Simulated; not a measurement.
Results of a calculation; reference values are marked as such.
Db, configuration [Rn] 5f14 6d3 7s2 (the NIST ground configuration). Level of theory: scalar-relativistic Kohn-Sham, exchange-only B88, spin-polarised, spherical densities, finite nucleus; open shells are filled with parallel spins first (spin-orbit coupling, left out, can overturn this in heavy ions); Fermi nuclear charge, rms radius 5.96 fm (estimated from 0.836 A^(1/3) + 0.57 fm) (a radial shooting solver on a logarithmic mesh with Libxc functionals).

Local quantities along the radius. ELF = 1/(1 + alpha^2) is the electron localisation function; alpha = (tau - tau_W)/tau_unif compares the Pauli kinetic energy density with that of the uniform gas (summed over spins); r v_xc is r times the local exchange-correlation potential of spin up (hartree bohr). tau is taken from the large components.

r (bohr)     ELF    alpha   r v_xc
0.0009044  1.000  0.01767  -0.1890
0.001246   1.000  0.02229  -0.2200
0.001702   0.999  0.02939  -0.2571
0.002343   0.998  0.04169  -0.3019
0.003227   0.996  0.06451  -0.3521
0.004444   0.988   0.1115  -0.4039
0.00612    0.954   0.2195  -0.4513
0.008428   0.809   0.4854  -0.4880
0.01151    0.490    1.019  -0.5133
0.01586    0.336    1.407  -0.5501
0.02184    0.518   0.9649  -0.6667
0.03007    0.736   0.5984  -0.8146
0.04141    0.671   0.7004  -0.8878
0.05703    0.370    1.305  -0.8938
0.07791    0.498    1.004   -1.048
0.1073     0.696   0.6608   -1.231
0.1478     0.389    1.254   -1.177
0.2035     0.514   0.9723   -1.344
0.2802     0.695   0.6631   -1.487
0.3859     0.314    1.479   -1.244
0.5314     0.568   0.8721   -1.383
0.726      0.585   0.8417   -1.407
0.9998     0.463    1.076   -1.264
1.377      0.500    1.000   -1.147
1.896      0.358    1.341  -0.9852
2.611      0.334    1.414  -0.8757
3.596      0.445    1.116  -0.7457
4.912      0.251    1.730  -0.5445
6.765      0.032    5.534  -0.3578
9.316      0.001    32.36  -0.2313

On this mesh the ELF has minima near r = 0.016, 0.067, 0.17, 0.39, 2.2 bohr, which separate the shells, and maxima near 0.035 (0.75), 0.11 (0.70), 0.28 (0.69), 0.62 (0.64), 1.4 (0.50), 3.6 (0.45).

Self-consistent cycle (total energy in hartree, residual of the potential): 1: -39440.80978, 2e+01; 2: -39446.29783, 9e+00; 3: -39444.78073, 2e+00; 4: -39443.89491, 2e-01; 5: -39443.91492, 3e-02; 6: -39443.91509, 5e-03; 7: -39443.91625, 1e-02; 8: -39443.91640, 4e-03; 9: -39443.91640, 6e-04; 10: -39443.91640, 4e-05; 11: -39443.91640, 2e-05; 12: -39443.91640, 2e-07; 13: -39443.91640, 1e-07; 14: -39443.91640, 3e-08; 15: -39443.91640, 1e-08.

Time and hardware: the run behind this needed 0.37 s on one thread of Arm Neoverse V2. The host was shared with other jobs.
